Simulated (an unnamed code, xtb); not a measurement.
**Two isomers of CH2BGa**

We compare I, `B=[CH][Ga]`, a singlet, with II, `C=[B][Ga]`, a singlet. Both are isolated molecules in the gas phase, relaxed with PBE0-D4/def2-TZVP.

I (Å):

```yaml
atoms:
  - { symbol: C, position_ang: [-0.0151, -0.7801, 0.3056] }
  - { symbol: B, position_ang: [0.7991, 0.0414, 0.9923] }
  - { symbol: Ga, position_ang: [-0.3242, 0.1513, -1.4979] }
  - { symbol: H, position_ang: [-0.5837, -1.6946, 0.2492] }
  - { symbol: H, position_ang: [1.5013, 0.8825, 1.4198] }
```

II (Å):

```xyz
5

C    -0.7663    1.4222   -0.9103
B    -2.0604    1.9293   -0.8254
Ga   -4.1262    2.7402   -0.6955
H    -0.2752    0.9157   -0.0819
H    -0.1628    1.5004   -1.8124
```

Runs give these differences E(II) − E(I): GFN2-xTB +163.1 kJ/mol; HF/STO-3G +97.5 kJ/mol (at GFN2-xTB geometries); r2SCAN-D4/def2-SVP +90.6 kJ/mol (at GFN2-xTB geometries).

Problem. Estimate E(II) − E(I) at the level CCSD(T)/def2-TZVPP.

Solution. Calculated at CCSD(T)/def2-TZVPP: E(II) − E(I) = +81.1 kJ/mol, so structure I lies lower.

The same difference at several levels:

| level | geometry | E(II) − E(I) (kJ/mol) | departure from the last row (kJ/mol) | job, with rough time for the two |
| --- | --- | --- | --- | --- |
| GFN2-xTB | GFN2-xTB | +163.1 | +82.0 | optimisation |
| HF/STO-3G | GFN2-xTB | +97.5 | +16.4 | single point, 0.74 s |
| r2SCAN-D4/def2-SVP | GFN2-xTB | +90.6 | +9.5 | single point, 2.1 s |
| PBE0-D4/def2-TZVP | PBE0-D4/def2-TZVP | +82.4 | +1.3 | optimisation, 27 s |
| HF/def2-TZVPP | PBE0-D4/def2-TZVP | +60.6 | −20.5 | part of the CCSD(T) run |
| MP2/def2-TZVPP | PBE0-D4/def2-TZVP | +100.6 | +19.5 | part of the CCSD(T) run |
| CCSD(T)/def2-TZVPP | PBE0-D4/def2-TZVP | +81.1 |  | single point, 27 s |

As drawn, II has 1 B–Ga, 1 C–H in place of 1 C–Ga, 1 B–H.

None of the levels shown reverses the order. The largest departure from CCSD(T)/def2-TZVPP is that of GFN2-xTB, 82.0 kJ/mol.

With harmonic frequencies from PBE0-D4/def2-TZVP (ideal gas, rigid rotor, one conformer each, 400 K, 1 atm): on the last row, ΔE + ΔZPE = +81.4, ΔH = +83.1, ΔG = +81.7 kJ/mol.

The correlated steps freeze 11 core orbitals; the filled d shell of Ga is correlated, in a basis made for valence electrons. Run with the unnamed code, xtb 6.7.1; the last row on 2 threads of Arm Neoverse V1 on a shared host.
